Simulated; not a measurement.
C68H66, a nanocrystal cut from cubic diamond, 134 atoms. Hardware: 11 threads of AMD EPYC 7R13 on a shared host and a whole NVIDIA H100 80GB HBM3.

Single mean-field runs in def2-SVP are fitted with def2-universal-jkfit.

Problem. How many basis functions does each of these runs have, and roughly what does it cost? PBE-D4/def2-SVP, charge 0 singlet, energy, from earlier orbitals; PBE0-D4/def2-SVP, charge 0 triplet at the geometry of the charge 0 singlet, energy; PBE-D4/def2-SVP, charge 0 triplet at the geometry of the charge 0 singlet, energy, from earlier orbitals; r2SCAN-D4/def2-SVP, charge 0 singlet, relaxation, 4 steps; PBE0-D4/def2-SVP, charge -1 doublet at the geometry of the charge 0 singlet, energy; PBE-D4/def2-SVP, charge 1 doublet at the geometry of the charge 0 singlet, energy, from earlier orbitals; PBE-D4/def2-SVP, charge -1 doublet at the geometry of the charge 0 singlet, energy, from earlier orbitals; PBE0-D4/def2-SVP, charge 0 singlet, energy and forces, from earlier orbitals; PBE0-D4/def2-SVP, charge 1 doublet at the geometry of the charge 0 singlet, energy; r2SCAN-D4/def2-SVP, charge 0 singlet, energy and forces, from earlier orbitals.

Solution. Other jobs shared the machine, so times can vary by a factor of up to 3.

```tsv
run	functions	fitting or Cholesky vectors	wall time	peak host memory (GiB)
PBE-D4/def2-SVP, charge 0 singlet, energy, from earlier orbitals	1282	6288	11 s	1.9
r2SCAN-D4/def2-SVP, charge 0 singlet, energy and forces, from earlier orbitals	1282	6288	17 s	2
PBE-D4/def2-SVP, charge -1 doublet at the geometry of the charge 0 singlet, energy, from earlier orbitals	1282	6288	21 s	2.4
PBE0-D4/def2-SVP, charge 0 singlet, energy and forces, from earlier orbitals	1282	6288	21 s	5.4
PBE-D4/def2-SVP, charge 1 doublet at the geometry of the charge 0 singlet, energy, from earlier orbitals	1282	6288	22 s	2.4
PBE0-D4/def2-SVP, charge -1 doublet at the geometry of the charge 0 singlet, energy	1282	6288	31 s	2.5
r2SCAN-D4/def2-SVP, charge 0 singlet, relaxation, 4 steps	1282	6288	47 s	2
PBE0-D4/def2-SVP, charge 0 triplet at the geometry of the charge 0 singlet, energy	1282	6288	57 s	2.5
PBE-D4/def2-SVP, charge 0 triplet at the geometry of the charge 0 singlet, energy, from earlier orbitals	1282	6288	59 s	2.5
PBE0-D4/def2-SVP, charge 1 doublet at the geometry of the charge 0 singlet, energy	1282	6288	66 s	2.5
```
